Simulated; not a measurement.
Consider the redistribution: `C[O][Ti]([OH])([F])[F]` + `NBF` → `[NH2][Ti]([OH])([F])[F]` + `COBF`.

Calculated with an electronic-structure code (gas phase, PBE0-D4/def2-TZVP geometries, no zero-point term in ΔE). CCSD(T)/CBS adds triple-zeta CCSD(T) − MP2 to the extrapolated MP2 energy (def2 sets, frozen cores). This one scheme is used for every species. DFT in def2-TZVPP. For Ti outer-core shells are correlated without core-valence functions, which leaves a few kJ/mol of doubt a bond. Scalar relativity is left out up to krypton. Each species was taken in one conformer, which may not be the lowest.

`C[O][Ti]([OH])([F])[F]`:

```xyz
10

C    -0.182    0.067   -1.814
O     0.012    0.034   -0.435
Ti    0.522    0.070    1.233
O    -0.830   -0.394    2.300
F     1.864   -1.055    1.454
F     1.062    1.702    1.638
H     0.482   -0.652   -2.303
H    -1.219   -0.190   -2.047
H     0.030    1.069   -2.197
H    -1.743   -0.651    2.172
```

`NBF`:

Z-matrix (Å, degrees):
```
N
B 1 1.389
H 1 1.006 2 122.9
H 1 1.004 2 122.4 3 -180.0
F 2 1.337 1 119.2 3 0.0
H 2 1.196 1 121.8 3 -180.0
```

`[NH2][Ti]([OH])([F])[F]`:

Z-matrix (Å, degrees):
```
Ti
O 1 1.772
F 1 1.767 2 112.8
N 1 1.863 2 106.5 3 120.1
F 1 1.766 2 112.0 3 -119.6
H 2 0.957 1 143.1 3 99.7
H 4 1.011 1 124.5 2 -176.3
H 4 1.010 1 124.4 2 2.1
```

`COBF`:

```xyz
8

C     0.693   -0.437   -0.706
O    -0.275   -0.596    0.310
B    -0.870    0.455    0.889
F    -1.766    0.210    1.833
H     0.867    0.618   -0.935
H     0.348   -0.948   -1.606
H     1.629   -0.893   -0.377
H    -0.626    1.590    0.591
```

**Question.** Is it downhill or uphill in electronic energy at CCSD(T)/CBS, and by how much? (Estimate.)

**Answer.** The calculation gave: Uphill: ΔE = +50.9 kJ/mol.

**Question.** What do these levels give: PBE-D4, r2SCAN, SCS-MP2/def2-TZVPP, HF/def2-QZVPP, MP2/def2-QZVPP, HF/CBS(def2)? (Best estimate.)

**Answer.** The calculation gave: PBE-D4 57.5, r2SCAN 56.5, SCS-MP2/def2-TZVPP 55.0, HF/def2-QZVPP 51.3, MP2/def2-QZVPP 54.7, HF/CBS(def2) 51.2 kJ/mol.

Largest T1 diagnostic among the species: 0.024, so the coupled-cluster value is less sure than usual.

Wall-clock times of runs on species here (6 to 10 atoms): PBE0-D4/def2-TZVPP single point (4 runs), 0.45 to 2 s each on 2 to 4 threads, plus one NVIDIA H100 GPU for one of the runs; MP2/def2-QZVPP single point (3 runs), 3.9 to 22 s each on 2 to 4 threads, plus one NVIDIA H100 GPU for one of the runs; CCSD(T)/def2-TZVPP single point (4 runs), 3.1 to 62 s each on 2 to 4 threads, plus one NVIDIA H100 GPU for one of the runs; CCSD(T)/def2-QZVPP single point, 2.8 min on 2 threads. The processor was AMD EPYC 7R13 (where recorded). Some hosts and some GPUs were shared, so the times are rough. The program was a development build.
